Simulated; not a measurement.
The numbers below are computed, except where a source is named.
Sg, 106 electrons, occupied as [Rn] 5f14 6d4 7s2 (the NIST ground configuration). Level of theory: Dirac Kohn-Sham, exchange-only PBE, spin-unpolarised, spherical densities, finite nucleus; open shells are shared between the two j in proportion to 2j + 1; Fermi nuclear charge, rms radius 5.97 fm (estimated from 0.836 A^(1/3) + 0.57 fm) (a radial shooting solver on a logarithmic mesh with Libxc functionals).

Normalised radial functions P(r) = r R(r) (large component), r in bohr:

```
   r/bohr * 6p1/2, o 6d5/2 (the largest magnitude, 1.09, reaches the edge; | marks zero, & curves that meet)
 0.003076                             o *
 0.004339                             o *
 0.006071                             o  *
 0.008564                             o   *
  0.01198                             o    *
   0.0169                             o     *
  0.02384                             |o   *
  0.03337                             | &
  0.04707                           * |  o
  0.06586                      *      |   o
   0.0929                       *     |  o
     0.13                             o *
   0.1834                         o   |         *
   0.2587                         o   |   *
    0.362                 *           | o
   0.5106                  *          |      o
   0.7145                             |   o       *
    1.008                      o      |                          *
     1.41              o              |                    *
    1.989            o                |        *
    2.806                o            | *
    3.927                     o       *
    5.539                         o   *
    7.751                            o*
    10.93                             &
     15.3                             &
    21.58                             &
```

6p1/2: eigenvalue -59.130 eV, 4 radial nodes at r = 0.0402, 0.121, 0.279, 0.609 bohr, <r> = 1.18 bohr, 90 % of the charge inside 1.70 bohr. 6d5/2: eigenvalue -2.437 eV, 3 radial nodes at r = 0.130, 0.336, 0.818 bohr, <r> = 2.54 bohr, 90 % of the charge inside 4.13 bohr.

The calculation behind this took 0.22 s of wall time on one thread of Arm Neoverse V2. The host was shared with other jobs, which can slow a run.
